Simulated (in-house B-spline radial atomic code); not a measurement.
Successive ionisation energies of radon; each step leads to the configuration of the next row (after the last: [Kr] 4d10 4f5). Dirac energy differences include first-order Breit, QED and recoil terms. NIST's values go from ground level to ground level; the uncertainty of those that are theory runs from under 0.1 % in few-electron ions to several per cent in heavy many-electron ones. Computed with a B-spline radial code for spherical atoms: Dirac-Hartree-Fock, average of the configuration, finite nuclei.

| ion | configuration | ionisation energy (eV) | tabulated value (eV) | tabulated kind | computed minus tabulated (eV) | highest orbital | largest mean radius (bohr) |
| --- | --- | --- | --- | --- | --- | --- | --- |
| Rn19+ | [Kr] 4d10 4f14 5s2 5p5 | 515.7 | 520 | tabulated theory | -4.3 | 5p3/2 | 0.81185 |
| Rn20+ | [Kr] 4d10 4f14 5s2 5p4 | 544.2 | 550 | tabulated theory | -5.8 | 5p3/2 | 0.80461 |
| Rn21+ | [Kr] 4d10 4f14 5s2 5p3 | 573.0 | 580 | tabulated theory | -7.0 | 5p3/2 | 0.79759 |
| Rn22+ | [Kr] 4d10 4f14 5s2 5p2 | 602.1 | 640 | tabulated theory | -37.9 | 5p3/2 | 0.79077 |
| Rn23+ | [Kr] 4d10 4f14 5s2 5p1 | ? | ? | tabulated theory | ? | ? | ? |
| Rn24+ | [Kr] 4d10 4f14 5s2 | 741.3 | 760 | tabulated theory | -18.7 | 5s1/2 | 0.70681 |
| Rn25+ | [Kr] 4d10 4f14 5s1 | 775.0 | 800 | tabulated theory | -25.0 | 5s1/2 | 0.70141 |
| Rn26+ | [Kr] 4d10 4f14 | 902.2 | 850 | tabulated theory | 52.2 | 4f7/2 | 0.39366 |
| Rn27+ | [Kr] 4d10 4f13 | ? | ? | tabulated theory | ? | ? | ? |
| Rn28+ | [Kr] 4d10 4f12 | 1013.1 | 980 | tabulated theory | 33.1 | 4f7/2 | 0.38818 |
| Rn29+ | [Kr] 4d10 4f11 | 1070.2 | 1050 | tabulated theory | 20.2 | 4f7/2 | 0.38545 |
| Rn30+ | [Kr] 4d10 4f10 | 1128.4 | 1110 | tabulated theory | 18.4 | 4f7/2 | 0.38273 |
| Rn31+ | [Kr] 4d10 4f9 | ? | ? | tabulated theory | ? | ? | ? |
| Rn32+ | [Kr] 4d10 4f8 | 1248.2 | 1250 | tabulated theory | -1.8 | 4f7/2 | 0.37731 |
| Rn33+ | [Kr] 4d10 4f7 | 1309.7 | 1310 | tabulated theory | -0.3 | 4f7/2 | 0.37463 |
| Rn34+ | [Kr] 4d10 4f6 | 1372.3 | 1390 | tabulated theory | -17.7 | 4f7/2 | 0.37196 |

(1) Fill in the row of Rn23+.

(2) Fill in the row of Rn27+.

(3) Fill in the row of Rn31+.

Where a p, d or f electron is removed, the computed value is a mean over both j, so it misses the tabulated one by a part of the spin-orbit splitting; averaging over terms and missing correlation add to the gap, relatively most at low charge.

## Answers

(1) ionisation energy (eV): 631.6; tabulated value (eV): 680; computed minus tabulated (eV): -48.4; highest orbital: 5p3/2; largest mean radius (bohr): 0.78413.

(2) ionisation energy (eV): 957.1; tabulated value (eV): 920; computed minus tabulated (eV): 37.1; highest orbital: 4f7/2; largest mean radius (bohr): 0.39092.

(3) ionisation energy (eV): 1187.8; tabulated value (eV): 1180; computed minus tabulated (eV): 7.8; highest orbital: 4f7/2; largest mean radius (bohr): 0.38001.

Time and hardware: 17 timed runs behind this took 0.53 to 1.3 s of wall time each (median 0.96 s), on one thread (processor not recorded).
